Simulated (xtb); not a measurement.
trifluoromethane (CHF3), singlet, at a GFN2-xTB geometry, atoms displaced at random by about 0.06 Å a coordinate; GFN2-xTB run with xtb 6.7.1.

A correct input:

The xtb input:
```
$ xtb mol.xyz --gfn 2 --chrg 0 --uhf 0 --opt --json

# file mol.xyz
5

C     -0.01073598    -0.11760467     0.38606466
H     -0.04614808    -0.01297360     1.42998602
F     -0.07198138     1.34904298    -0.10918548
F      1.00618644    -0.67102097    -0.11818869
F     -1.07062531    -0.71837530    -0.05488152
```

It converges to -16.84625 Eh.

Edit:
```diff
-$ xtb mol.xyz --gfn 2 --chrg 0 --uhf 0 --opt --json
+$ xtb mol.xyz --gfn 3 --chrg 0 --uhf 0 --opt --json
```

Predict the outcome of the edited job.

--gfn 3 names no method. The program accepts it and gives the same energy as the correct input, -16.84625 Eh, so here the slip does no harm.

Edit:
```diff
-$ xtb mol.xyz --gfn 2 --chrg 0 --uhf 0 --opt --json
+$ xtb mol.xyz --gfn 2 --chrg 0 --uhf 0 --opt --gnf2 --json
```

What does the program do after this edit?

An option is misspelt. The program ignores the option; the run is otherwise unchanged.

Edit:
```diff
-$ xtb mol.xyz --gfn 2 --chrg 0 --uhf 0 --opt --json
+$ xtb mol.xyz --gfn 2 --chrg 0 --uhf 0 --opt --iterations 3 --json
```

What happens when this is run?

--iterations 3 is too few SCF cycles. The run doesn't converge: `-1- scf: Self consistent charge iterator did not converge`.
